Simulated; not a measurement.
Species: the mercury ion Hg4+. Configuration: [Xe] 4f14 5d6 5f2 (not the ground configuration).

Calculated with a radial shooting solver on a logarithmic mesh with Libxc functionals: Dirac Kohn-Sham, HCTH/407, spin-unpolarised, spherical densities, point nucleus; open shells fill j = l - 1/2 first.

Energy parts (Ry):
part                       energy
total                 -39332.1484
kinetic                45392.1188
electron-nucleus      -98892.1505
Hartree                14933.3701
exchange-correlation    -765.4867

Orbitals (lengths in bohr, moments of r in powers of bohr; <r^-3> diverges for s and p1/2):
orbital  occ.  eigenvalue (Ry)      <r^2>       <r^4>  <r^-3>      <r>  small-component weight
1s1/2       2        -6107.341  0.0003808   3.995e-07       -  0.01659                9.26e-02
2s1/2       2        -1086.377   0.005737  0.00005783       -  0.06924                2.13e-02
2p1/2       2        -1042.666   0.004053  0.00003428       -  0.05692                2.14e-02
2p3/2       4        -899.5034   0.005238  0.00005380   21440  0.06559                1.89e-02
3s1/2       2        -261.5990    0.03722    0.002097       -   0.1801                7.12e-03
3p1/2       2        -241.9104    0.03389    0.001824       -   0.1704                7.07e-03
3p3/2       4        -210.1716    0.04028    0.002542    5014   0.1863                6.36e-03
3d3/2       4        -177.6062    0.03080    0.001677   878.5   0.1620                6.25e-03
3d5/2       6        -170.7931    0.03254    0.001852   724.8   0.1668                6.06e-03
4s1/2       2        -61.30640     0.1797     0.04665       -   0.3988                2.43e-03
4p1/2       2        -52.85814     0.1829     0.04955       -   0.4007                2.34e-03
4p3/2       4        -45.17588     0.2150     0.06831    1217   0.4349                2.06e-03
4d3/2       4        -31.36712     0.2254     0.08037   192.2   0.4415                1.86e-03
4d5/2       6        -29.93103     0.2366     0.08851   155.0   0.4526                1.79e-03
5s1/2       2        -13.34892     0.8883       1.129       -   0.8908                6.42e-04
4f5/2       6        -12.10903     0.2726      0.1477   33.07   0.4759                1.43e-03
4f7/2       8        -11.79674     0.2801      0.1561   31.39   0.4825                1.40e-03
5p1/2       2        -10.50766      1.018       1.518       -   0.9514                5.62e-04
5p3/2       4         -9.08382      1.207       2.132   223.9    1.036                4.83e-04
5d3/2       4         -5.07132      1.807       5.129   24.97    1.259                3.27e-04
5d5/2       2         -4.88804      1.904       5.688   19.92    1.292                3.12e-04
5f5/2       2         -1.64507      7.784       103.4  0.9737    2.581                7.72e-05
5f7/2       0         -1.63656      7.917       106.5  0.9292    2.604                7.58e-05

The highest occupied level is 5f5/2 at -22.382 eV. The density falls to 0.001 e/bohr^3 at r = 4.14 bohr.

Run time: the calculation behind this took 0.26 s (wall time) on one thread (processor not recorded).
